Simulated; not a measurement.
Isolated molecules relaxed with PBE0-D4/def2-TZVP; ΔE leaves out vibrations. CCSD(T)/CBS is the MP2 limit (def2-TZVPP, def2-QZVPP) plus CCSD(T) − MP2 in def2-TZVPP, frozen cores. This one scheme is used for every species. DFT in def2-TZVPP. HSE06 is defined as in plane-wave codes. One conformer a species, not always the lowest.

Reaction (ligand exchange at a B–O bond): `FBOC(F)(F)F` + `N=C=O` → `O=C=NBF` + `OC(F)(F)F`

`FBOC(F)(F)F`:

Cartesian coordinates in Å:
```
F 0.245 -2.532 0.166
B 0.402 -1.243 0.343
O -0.421 -0.441 -0.401
C -0.369 0.907 -0.320
F -1.268 1.416 -1.141
F -0.632 1.335 0.914
F 0.831 1.373 -0.664
H 1.211 -0.816 1.103
```

`N=C=O`:

Cartesian coordinates in Å:
```
N 0.546 0.143 0.518
C -0.360 0.182 -0.281
O -1.236 0.359 -1.022
H 1.051 -0.683 0.784
```

`O=C=NBF`:

```xyz
6

O     1.707    1.581    1.150
C     0.861    1.021    0.592
N    -0.056    0.522   -0.006
B    -0.628   -0.703   -0.430
F    -1.747   -0.659   -1.124
H    -0.136   -1.762   -0.183
```

`OC(F)(F)F`:

Cartesian coordinates in Å:
```
O 1.037 -0.334 -0.061
C -0.210 0.087 0.197
F -0.493 1.242 -0.422
F -0.331 0.266 1.498
F -1.137 -0.795 -0.202
H 1.134 -0.467 -1.010
```

Task: Is it downhill or uphill in electronic energy at CCSD(T)/CBS, and by how much? (Estimate.)

Result: the program gave: Uphill: ΔE = +14.5 kJ/mol.

Task: What do these levels give: BLYP-D4, PBE0-D4, PBE-QIDH, HSE06, MP2/def2-TZVPP, HF/CBS(def2)? (Best estimate.)

Result: The calculation gave: BLYP-D4 10.7, PBE0-D4 8.4, PBE-QIDH 9.8, HSE06 7.3, MP2/def2-TZVPP 11.0, HF/CBS(def2) 11.8 kJ/mol.

Largest T1 diagnostic among the species: 0.018.

Leaving LDA and LC-ωPBE aside and taking each functional with its dispersion term where it has one, the values, not all of them listed here, spread over 5.7 kJ/mol, from revPBE-D4 to ωB97X-V. LDA lies +4.0 kJ/mol from PBE without D4.

Wall times of runs on species here (4 to 8 atoms): revPBE-D4/def2-TZVPP single point (4 runs), 1 to 1.9 s each on 2 to 4 threads; BLYP-D4/def2-TZVPP single point (4 runs), 0.95 s to 2.4 min each on 2 to 4 threads; CCSD(T)/def2-TZVPP single point (4 runs), 3.2 s to 2 min each on 2 to 4 threads, plus one NVIDIA H100 GPU for one of the runs; PBE0-D4/def2-TZVP vibrational analysis (4 runs), 16 to 83 s each on 2 to 4 threads. They ran on AMD EPYC 7R13 or Intel Xeon Platinum 8488C (where recorded). Some hosts and some GPUs were shared, so the times are rough. The program was a development build.
